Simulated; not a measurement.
Reaction (ligand exchange at a Ga–O bond): `N#C[O][GaH2]` + NH₃ → `[NH2][GaH2]` + `N#CO`

Gas-phase electronic energies from the program, PBE0-D4/def2-TZVP geometries. CCSD(T)/CBS is the MP2 limit (def2-TZVPP, def2-QZVPP) plus CCSD(T) − MP2 in def2-TZVPP, frozen cores. This one scheme is used for every species. DFT in def2-TZVPP. For Ga outer-core shells are correlated without core-valence functions, which leaves a few kJ/mol of doubt a bond. Scalar relativity is left out up to krypton. Each species was taken in one conformer, which may not be the lowest.

**Question.** Is it downhill or uphill in electronic energy at CCSD(T)/CBS, and by how much? (Estimate.)

**Answer.** The program gave: Uphill: ΔE = +48.3 kJ/mol.

**Question.** What do these levels give: PBE-D4, r2SCAN-D4, PBE0-D4, B2PLYP, PBE-QIDH, r2SCAN, r2SCANh, RPA@PBE/def2-TZVPP, HF/def2-SVP, CCSD/def2-SVP, HF/CBS(def2), MP2/CBS(def2)? (An estimate is asked.)

**Answer.** Computed: PBE-D4 49.4, r2SCAN-D4 53.3, PBE0-D4 50.7, B2PLYP 54.0, PBE-QIDH 51.7, r2SCAN 53.0, r2SCANh 53.0, RPA@PBE/def2-TZVPP 50.5, HF/def2-SVP 58.1, CCSD/def2-SVP 45.5, HF/CBS(def2) 64.1, MP2/CBS(def2) 49.6 kJ/mol.

**Question.** What do rigid-rotor, harmonic-oscillator terms from PBE0-D4/def2-TZVP frequencies (298.15 K, 1 bar) make of the CCSD(T)/CBS value? (An estimate is asked.)

**Answer.** The calculation gave: ΔZPE = -0.2 kJ/mol, ΔH = +46.5 kJ/mol, ΔS = 3 J/(mol·K), ΔG = +45.8 kJ/mol.

Largest T1 diagnostic among the species: 0.015.

In def2-TZVPP, CCSD(T) changes the Hartree–Fock value by −11.6 kJ/mol (the triples alone add −0.6 kJ/mol) and MP2 changes it by −10.4 kJ/mol. At CCSD(T), def2-SVP lies −3.8 kJ/mol from the extrapolated value and def2-TZVPP +3.1 kJ/mol. Leaving LDA and LC-ωPBE aside and taking each functional with its dispersion term where it has one, the values, not all of them listed here, spread over 8.9 kJ/mol, from PBE-D4 to BHLYP-D4. LDA lies −10.1 kJ/mol from PBE without D4.

Wall-clock times of runs on species here (4 to 6 atoms): CCSD(T)/def2-SVP single point (4 runs), 0.5 to 3 s each on 2 to 4 threads; BHLYP-D4/def2-TZVPP single point (4 runs), 0.45 to 2.1 s each on 2 to 4 threads; PBE0-D4/def2-TZVP relaxation (4 runs), 2.3 to 57 s each on 2 to 4 threads; CCSD(T)/def2-QZVPP single point (3 runs), 10 to 34 s each on 2 to 4 threads, plus one NVIDIA H100 GPU for one of the runs. They ran on various AMD EPYC and Arm Neoverse processors. The hosts and some GPUs were shared, so the times are rough. The program was a development build.
